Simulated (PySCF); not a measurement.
# `N[Si@@H]1CC[C@@H]1C[SiH3]`: 4 charge schemes on one density

Compound: C₄H₁₃NSi₂.
Structure used (GFN2-xTB), in Å, numbered top down from 1:
```xyz
20
C4H13NSi2 angstrom
N     -0.737    1.615    1.671
Si    -1.069    1.058    0.074
C     -2.314   -0.387    0.050
C     -1.234   -1.365   -0.455
C     -0.067   -0.382   -0.721
C      1.261   -0.799   -0.098
Si     2.671    0.421   -0.442
H     -0.063    2.353    1.796
H     -0.654    0.943    2.416
H     -1.283    2.260   -0.728
H     -3.127   -0.271   -0.662
H     -2.759   -0.681    0.998
H     -0.965   -2.087    0.317
H     -1.539   -1.920   -1.341
H      0.082   -0.259   -1.797
H      1.541   -1.787   -0.478
H      1.130   -0.916    0.982
H      2.924    0.498   -1.883
H      2.313    1.754    0.054
H      3.885   -0.036    0.242
```

Density: PBE0/pcSseg-1 (PySCF); schemes: Mulliken, IAO, Hirshfeld and ESP-fitted. Isolated species at its GFN2-xTB geometry (one conformer only).

Q: Atoms with like bonding are taken together and averaged. At which atom do the 4 schemes differ most?

A: At N1: from -1.044 (ESP-fitted) to -0.311 e (Hirshfeld), 0.733 e apart.

Q: Which atoms carry the lowest charge in the Mulliken, IAO, Hirshfeld and ESP-fitted schemes?

A: All schemes agree: Mulliken N1 (-0.621); IAO N1 (-0.827); Hirshfeld N1 (-0.311); ESP-fitted N1 (-1.044).

Q: Do the Mulliken, IAO, Hirshfeld and ESP-fitted schemes agree on where the charge is highest?

A: All schemes agree: Mulliken Si2 (+0.908); IAO Si2 (+1.000); Hirshfeld Si2 (+0.393); ESP-fitted Si2 (+0.700).

Q: What partial charge does each atom carry?

A: In e; atoms taken as equivalent share a row and are averaged (×n: the atom named and its like, n in all):

```
       atom                  environment  Mulliken     IAO  Hirshfeld  ESP-fitted
         N1       silicon-bound nitrogen    -0.621  -0.827     -0.311      -1.044
        Si2                  SiH silicon    +0.908  +1.000     +0.393      +0.700
         C3  sp3 carbon bound to silicon    -0.541  -0.564     -0.172      -0.418
         C4    four-membered-ring carbon    -0.141  -0.253     -0.074      +0.028
         C5  sp3 carbon bound to silicon    -0.583  -0.407     -0.121      -0.050
         C6  sp3 carbon bound to silicon    -0.456  -0.521     -0.161      -0.282
        Si7                 SiH3 silicon    +0.508  +0.598     +0.307      +0.261
      H8/H9                 N–H hydrogen    +0.194  +0.262     +0.117      +0.396
        H10                Si–H hydrogen    -0.085  -0.138     -0.083      -0.152
        H11           methylene hydrogen    +0.137  +0.148     +0.034      +0.084
        H12           methylene hydrogen    +0.132  +0.142     +0.033      +0.116
        H13           methylene hydrogen    +0.107  +0.129     +0.035      +0.013
        H14           methylene hydrogen    +0.123  +0.135     +0.036      +0.019
        H15             methine hydrogen    +0.136  +0.133     +0.029      +0.012
        H16           methylene hydrogen    +0.144  +0.141     +0.036      +0.084
        H17           methylene hydrogen    +0.122  +0.131     +0.031      +0.083
H18/H19/H20                Si–H hydrogen    -0.094  -0.124     -0.081      -0.083
```

Mean size of the charges over all atoms: IAO 0.308 e, Mulliken 0.271 e, ESP-fitted 0.219 e, Hirshfeld 0.117 e. Each set sums to the total charge, 0, to within 0.001 e. The IAO scheme counts the electrons in orthogonalised intrinsic atomic orbitals, a minimal basis polarised so that it spans the occupied orbitals exactly. The Mulliken scheme gives each basis function's population to the atom it is centred on and halves the overlap population of two atoms between them.

Some averages cover members that differ in this geometry: H18/H19/H20, ESP-fitted -0.097 to -0.070 e.

Q: How closely do the schemes follow one another over all atoms?

A: Correlation coefficient and root-mean-square difference: Mulliken with IAO 0.98, 0.079 e; IAO with Hirshfeld 0.98, 0.249 e; Mulliken with Hirshfeld 0.95, 0.214 e; IAO with ESP-fitted 0.90, 0.177 e; Hirshfeld with ESP-fitted 0.89, 0.212 e; Mulliken with ESP-fitted 0.84, 0.196 e.

Q: Sum the charges by element, for elements with more than one atom.

A: 
| element | atoms | Mulliken | IAO | Hirshfeld | ESP-fitted |
| --- | --- | --- | --- | --- | --- |
| Si | 2 | +1.416 | +1.599 | +0.700 | +0.962 |
| C | 4 | -1.720 | -1.745 | -0.528 | -0.722 |
| H | 13 | +0.925 | +0.973 | +0.140 | +0.804 |

Q: How many electrons does the Hirshfeld scheme count on C5?

A: Z − q = 6 − (-0.121) = 6.121.

These values come from a run that also computed NMR shieldings. Time: 53 s of wall time; peak memory 0.90 GiB. Hardware: one thread of an Intel Xeon Platinum 8259CL at 2.50 GHz, no GPU, shared host with 96 logical CPUs at a one-minute load of 61.
